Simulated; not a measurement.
CH₂InNS⁻, that is InH2(NCS) with one electron more. Total charge -1; doublet. Geometry r2SCAN-D4/def2-SVP, that of the neutral singlet; atoms count from 1.

Cartesian coordinates in Å:
```
In -0.130 0.795 -1.264
H 1.390 0.950 -2.017
H -1.743 1.282 -1.522
N 0.026 -0.316 0.475
C 0.150 -0.941 1.492
S 0.308 -1.770 2.836
```

In the def2 sets In takes a core potential; there is no spin–orbit coupling. The highest occupied level of the charge -1 doublet lies above zero (up to 0.53 eV). By energy differences its removal costs 0.98 eV (vertical, to the charge 0 singlet, at PBE0-D4/def2-TZVPD); a positive level beside a positive removal energy at the same level points to self-interaction error.

(1) Estimate the Mulliken populations from the PBE0/def2-TZVPD orbitals of the program.

(2) Where does the spin sit?

(3) And the Mayer bond orders between bonded heavy atoms (over 0.3)?

Results:

(1) 
```csv
atom,charge (e),spin (α − β)
In1,-0.33,1.06
H2,-0.09,-0.05
H3,-0.09,-0.05
N4,-0.34,-0.05
C5,0.47,0.05
S6,-0.62,0.04
```
Mulliken values and Mayer orders depend strongly on the basis. With diffuse functions, as here, like atoms can get unlike values, and bond orders can come out too low or too high.

(2) Summed by element: In 1.06, H -0.11, N -0.05, C 0.05, S 0.04, of 1 unpaired in all. Largest on single atoms: In1 1.06, C5 0.05, H3 -0.05.

(3) In1–N4 0.74 (2.07 Å); N4–C5 1.92 (1.20 Å); C5–S6 1.38 (1.59 Å). Values over 0.3 also appear between atoms too far apart for a bond (N4–S6 0.36 at 2.79 Å); they arise where an orbital or an unpaired electron spreads over both atoms.
